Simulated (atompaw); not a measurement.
# Scattering properties, PAW (atompaw) potential for Ni (Z = 28)

Ni, PAW, made with atompaw 4.2.0.5 (PBE, scalar-relativistic). Core [Ne], reference 3s2 3p6 3d8 4s1.5 4p0.5. Waves: 3s (bound): rc 1.35 bohr; 4s (bound): rc 1.45 bohr; 3p (bound): rc 0.90 bohr; 4p (bound): rc 1.65 bohr; 3d (bound): rc 1.60 bohr; 3d channel at 1.45 Ry: rc 1.60 bohr. Local part: bessel scheme, radius 1.55 bohr. Core correction: smooth core density matched at 1.10 bohr. Augmentation charge: sinc compensation charge, radius 1.40 bohr; PAW radius 1.65 bohr; waves and projectors: custom polynom2 7 10 vanderbiltortho.

The phase is arctan(r·u′/u) with u = r·R(r), unwrapped; energies in Ry, scanned from -10 to 5 Ry. A pole is an energy at which the radial function vanishes at the test radius. The pseudo phase is shifted by a multiple of π to meet the all-electron one at the reference energy, and phase errors are pseudo minus all-electron; the curves can meet again beyond the range given. Levels narrower than the energy grid can be missing from the lists of poles.

```
channel  radius (bohr)  reference energy (Ry)  poles, all-electron  poles, pseudo  unbroken range about the reference energy with phases within 0.05 rad  phase error 1 Ry above the reference energy (rad)
      s           1.66                  -0.46                -8.06          -8.06                                                        the whole range                                             +0.000
      p           1.66                  -0.13                -5.03          -5.03                                                        the whole range                                             -0.001
      d           1.66                  -0.73                -0.05          -0.05                                                              below 4.1                                             +0.000
```

A Bessel basis up to 400 Ry misses an occupied level by 0.35 Ry, so cutoffs and ghosts were not judged.

Phases in the d channel:

```json
{"E (Ry)": "-10.00", "all-electron": "1.381", "pseudo": "1.385"}
{"E (Ry)": "-9.76", "all-electron": "1.379", "pseudo": "1.383"}
{"E (Ry)": "-9.52", "all-electron": "1.377", "pseudo": "1.381"}
{"E (Ry)": "-9.28", "all-electron": "1.374", "pseudo": "1.378"}
{"E (Ry)": "-9.04", "all-electron": "1.372", "pseudo": "1.376"}
{"E (Ry)": "-8.80", "all-electron": "1.369", "pseudo": "1.373"}
{"E (Ry)": "-8.56", "all-electron": "1.366", "pseudo": "1.370"}
{"E (Ry)": "-8.32", "all-electron": "1.363", "pseudo": "1.367"}
{"E (Ry)": "-8.08", "all-electron": "1.360", "pseudo": "1.364"}
{"E (Ry)": "-7.84", "all-electron": "1.357", "pseudo": "1.361"}
{"E (Ry)": "-7.60", "all-electron": "1.353", "pseudo": "1.357"}
{"E (Ry)": "-7.36", "all-electron": "1.350", "pseudo": "1.354"}
{"E (Ry)": "-7.12", "all-electron": "1.346", "pseudo": "1.350"}
{"E (Ry)": "-6.88", "all-electron": "1.342", "pseudo": "1.346"}
{"E (Ry)": "-6.64", "all-electron": "1.338", "pseudo": "1.342"}
{"E (Ry)": "-6.40", "all-electron": "1.333", "pseudo": "1.337"}
{"E (Ry)": "-6.16", "all-electron": "1.328", "pseudo": "1.333"}
{"E (Ry)": "-5.92", "all-electron": "1.323", "pseudo": "1.327"}
{"E (Ry)": "-5.68", "all-electron": "1.318", "pseudo": "1.322"}
{"E (Ry)": "-5.44", "all-electron": "1.312", "pseudo": "1.316"}
{"E (Ry)": "-5.20", "all-electron": "1.306", "pseudo": "1.310"}
{"E (Ry)": "-4.96", "all-electron": "1.298", "pseudo": "1.302"}
{"E (Ry)": "-4.72", "all-electron": "1.291", "pseudo": "1.295"}
{"E (Ry)": "-4.48", "all-electron": "1.282", "pseudo": "1.286"}
{"E (Ry)": "-4.24", "all-electron": "1.273", "pseudo": "1.277"}
{"E (Ry)": "-4.00", "all-electron": "1.263", "pseudo": "1.267"}
{"E (Ry)": "-3.76", "all-electron": "1.251", "pseudo": "1.255"}
{"E (Ry)": "-3.52", "all-electron": "1.238", "pseudo": "1.241"}
{"E (Ry)": "-3.28", "all-electron": "1.222", "pseudo": "1.226"}
{"E (Ry)": "-3.04", "all-electron": "1.203", "pseudo": "1.207"}
{"E (Ry)": "-2.80", "all-electron": "1.181", "pseudo": "1.184"}
{"E (Ry)": "-2.56", "all-electron": "1.153", "pseudo": "1.156"}
{"E (Ry)": "-2.32", "all-electron": "1.116", "pseudo": "1.120"}
{"E (Ry)": "-2.08", "all-electron": "1.066", "pseudo": "1.070"}
{"E (Ry)": "-1.84", "all-electron": "0.993", "pseudo": "0.997"}
{"E (Ry)": "-1.60", "all-electron": "0.876", "pseudo": "0.880"}
{"E (Ry)": "-1.36", "all-electron": "0.658", "pseudo": "0.661"}
{"E (Ry)": "-1.12", "all-electron": "0.191", "pseudo": "0.194"}
{"E (Ry)": "-0.88", "all-electron": "-0.588", "pseudo": "-0.588"}
{"E (Ry)": "-0.64", "all-electron": "-1.136", "pseudo": "-1.135"}
{"E (Ry)": "-0.40", "all-electron": "-1.392", "pseudo": "-1.391"}
{"E (Ry)": "-0.16", "all-electron": "-1.527", "pseudo": "-1.526"}
{"E (Ry)": "0.08", "all-electron": "-1.611", "pseudo": "-1.611"}
{"E (Ry)": "0.32", "all-electron": "-1.670", "pseudo": "-1.670"}
{"E (Ry)": "0.56", "all-electron": "-1.716", "pseudo": "-1.716"}
{"E (Ry)": "0.80", "all-electron": "-1.754", "pseudo": "-1.754"}
{"E (Ry)": "1.04", "all-electron": "-1.788", "pseudo": "-1.788"}
{"E (Ry)": "1.28", "all-electron": "-1.819", "pseudo": "-1.819"}
{"E (Ry)": "1.52", "all-electron": "-1.849", "pseudo": "-1.849"}
{"E (Ry)": "1.76", "all-electron": "-1.880", "pseudo": "-1.880"}
{"E (Ry)": "2.00", "all-electron": "-1.911", "pseudo": "-1.911"}
{"E (Ry)": "2.24", "all-electron": "-1.945", "pseudo": "-1.945"}
{"E (Ry)": "2.48", "all-electron": "-1.983", "pseudo": "-1.981"}
{"E (Ry)": "2.72", "all-electron": "-2.025", "pseudo": "-2.021"}
{"E (Ry)": "2.96", "all-electron": "-2.072", "pseudo": "-2.067"}
{"E (Ry)": "3.20", "all-electron": "-2.129", "pseudo": "-2.120"}
{"E (Ry)": "3.44", "all-electron": "-2.196", "pseudo": "-2.181"}
{"E (Ry)": "3.68", "all-electron": "-2.278", "pseudo": "-2.255"}
{"E (Ry)": "3.92", "all-electron": "-2.380", "pseudo": "-2.343"}
{"E (Ry)": "4.16", "all-electron": "-2.507", "pseudo": "-2.451"}
{"E (Ry)": "4.40", "all-electron": "-2.666", "pseudo": "-2.582"}
{"E (Ry)": "4.64", "all-electron": "-2.861", "pseudo": "-2.739"}
{"E (Ry)": "4.88", "all-electron": "-3.087", "pseudo": "-2.922"}
```

Time and hardware: the atompaw run behind this took 11 s on one thread (processor not recorded).
